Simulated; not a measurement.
**Molecular dynamics of LiH16ClO8**

Input file:

```yaml
accuracy: low
crystal:
  lattice:
    - [6.78532, 0.0, 0.0]
    - [0.0, 6.78532, 0.0]
    - [0.0, 0.0, 6.78532]
  atoms:
    - { symbol: O, position: [0.22236347, 0.82663065, 0.94433413] }
    - { symbol: H, position: [0.26578939, 0.966579, 0.94590166] }
    - { symbol: H, position: [0.18788853, 0.8034456, 0.80540247] }
    - { symbol: O, position: [0.49881131, 0.47519674, 0.6945847] }
    - { symbol: H, position: [0.49285621, 0.59176532, 0.60879712] }
    - { symbol: H, position: [0.60731417, 0.50198413, 0.78825953] }
    - { symbol: O, position: [0.73217627, 0.21469967, 0.3566717] }
    - { symbol: H, position: [0.74771983, 0.31254906, 0.24813745] }
    - { symbol: H, position: [0.79023491, 0.09471819, 0.30387598] }
    - { symbol: O, position: [1.08227631, 0.87415952, 0.51187358] }
    - { symbol: H, position: [1.09501543, 0.75530493, 0.42816019] }
    - { symbol: H, position: [0.95376948, 0.87049695, 0.57870498] }
    - { symbol: O, position: [0.20905422, 0.57376147, 0.26115292] }
    - { symbol: H, position: [0.2571354, 0.66060971, 0.15205263] }
    - { symbol: H, position: [0.08373632, 0.52980252, 0.19837343] }
    - { symbol: O, position: [0.74120751, 0.96114822, 0.8157116] }
    - { symbol: H, position: [0.85161906, 1.05474042, 0.80860077] }
    - { symbol: H, position: [0.78630731, 0.85050501, 0.89829066] }
    - { symbol: O, position: [0.4045946, 0.18015982, 1.00291774] }
    - { symbol: H, position: [0.3888497, 0.30430045, 0.93139698] }
    - { symbol: H, position: [0.52650417, 0.12469185, 0.94869555] }
    - { symbol: O, position: [-0.00127194, 0.26567639, 0.67725461] }
    - { symbol: H, position: [-0.03661092, 0.36708229, 0.77483261] }
    - { symbol: H, position: [-0.10419655, 0.2714153, 0.57467392] }
    - { symbol: Li, position: [0.32824956, 0.22510409, 0.42981039] }
    - { symbol: Cl, position: [0.81722425, 0.52370418, 0.0250978] }
basis:
  ecutwfc: 420.0
kpoints:
  mp_grid: { grid: [1, 1, 1] }
hamiltonian:
  xc: pbe
  dispersion: d3bj
scf:
  occupations: { method: fermi_dirac, width: 0.02 }
  lower_state_search: "off"
md:
  timestep: 0.75
  n_steps: 300
  ensemble: nvt_langevin
  temperature: 400.0
  initial_velocities: maxwell_boltzmann
  seed: 748848
  friction: 0.02
```

Command:

```bash
$ dft run input.yaml --threads 1 --pin off --max-ram 3072MiB --backend cpu --events-out ev --progress --plain --runs-dir out
```

It starts from a partly relaxed structure (largest force component 0.52 eV/Å).

Output, in part (warnings, step lines):

```
WARN: dispersion: an atom stands within reach of a switch of its C6 between two reference coordination numbers of its element: through that C6 alone, e_disp changes by 0.025 eV or more while the distances to its neighbours run over a stretch of 0.05 Å that contains this geometry (sites counted from …
md step     0: t =     0.00 fs  T =   384.6 K  F+E_penalty+E_count = -6084.70359861 eV  E_kin = 1.292600 eV  (8 SCF iters)
md step     1: t =     0.75 fs  T =   348.9 K  F+E_penalty+E_count = -6084.60373075 eV  E_kin = 1.172439 eV  (8 SCF iters)
md step     2: t =     1.50 fs  T =   298.8 K  F+E_penalty+E_count = -6084.44331642 eV  E_kin = 1.004307 eV  (8 SCF iters)
md step     3: t =     2.25 fs  T =   248.9 K  F+E_penalty+E_count = -6084.32941386 eV  E_kin = 0.836631 eV  (7 SCF iters)
md step     4: t =     3.00 fs  T =   245.7 K  F+E_penalty+E_count = -6084.31536507 eV  E_kin = 0.825704 eV  (7 SCF iters)
md step     5: t =     3.75 fs  T =   265.3 K  F+E_penalty+E_count = -6084.37661822 eV  E_kin = 0.891465 eV  (6 SCF iters)
md step     6: t =     4.50 fs  T =   283.3 K  F+E_penalty+E_count = -6084.42237777 eV  E_kin = 0.952179 eV  (7 SCF iters)
md step     7: t =     5.25 fs  T =   275.4 K  F+E_penalty+E_count = -6084.36810058 eV  E_kin = 0.925603 eV  (6 SCF iters)
[... lines left out ...]
```

The steps, from the saved trajectory:

```csv
time (fs),T (K),potential energy less start (eV)
0.0,385,0.000
7.5,258,0.513
15.0,310,0.493
22.5,358,0.419
30.0,392,0.209
37.5,393,0.369
45.0,360,0.318
52.5,328,0.245
60.0,430,0.082
67.5,405,0.244
75.0,395,0.271
82.5,377,0.340
90.0,381,0.304
97.5,310,0.249
105.0,270,0.300
112.5,380,-0.011
120.0,406,0.056
127.5,511,-0.149
135.0,405,0.211
142.5,484,0.078
150.0,447,0.057
157.5,472,-0.177
165.0,473,-0.189
172.5,319,0.134
180.0,344,-0.135
187.5,343,-0.271
195.0,419,-0.338
202.5,319,0.060
210.0,325,0.012
217.5,393,-0.133
225.0,388,-0.161
```

The run went to its last step. A run of 0.23 ps of so small a system gives no equilibrium averages. Limits of this set-up: coarse k mesh, low accuracy level.

Mean squared displacements from the first frame to the last, about the centre of mass: O 0.33 Å², H 0.55 Å², Li 2.49 Å², Cl 0.05 Å².

Last frame:

```xyz
26
Lattice="6.7853 0.0000 0.0000 0.0000 6.7853 0.0000 0.0000 0.0000 6.7853" Properties=species:S:1:pos:R:3
O 1.683 5.572 6.123
H 1.906 6.404 6.553
H 1.429 5.744 5.234
O 2.454 3.188 5.253
H 2.174 4.070 5.663
H 3.340 3.282 5.618
O 4.709 1.654 2.442
H 5.077 2.383 1.887
H 3.934 1.388 1.883
O 7.626 6.296 3.318
H 7.628 5.590 2.629
H 6.759 6.174 3.720
O 1.115 3.655 1.754
H 1.806 4.017 1.141
H 0.246 3.629 1.266
O 5.202 6.580 4.995
H 5.818 7.246 5.352
H 5.342 5.680 5.459
O 2.824 0.974 7.229
H 2.333 1.726 6.870
H 3.581 0.973 6.589
O 0.053 2.277 4.361
H -0.546 2.749 4.991
H -0.548 1.950 3.716
Li 1.549 3.022 3.579
Cl 5.137 3.743 0.200
```

Run time: 8.7 min on 1 thread of Arm Neoverse V1 (shared host), peak memory 0.43 GiB.
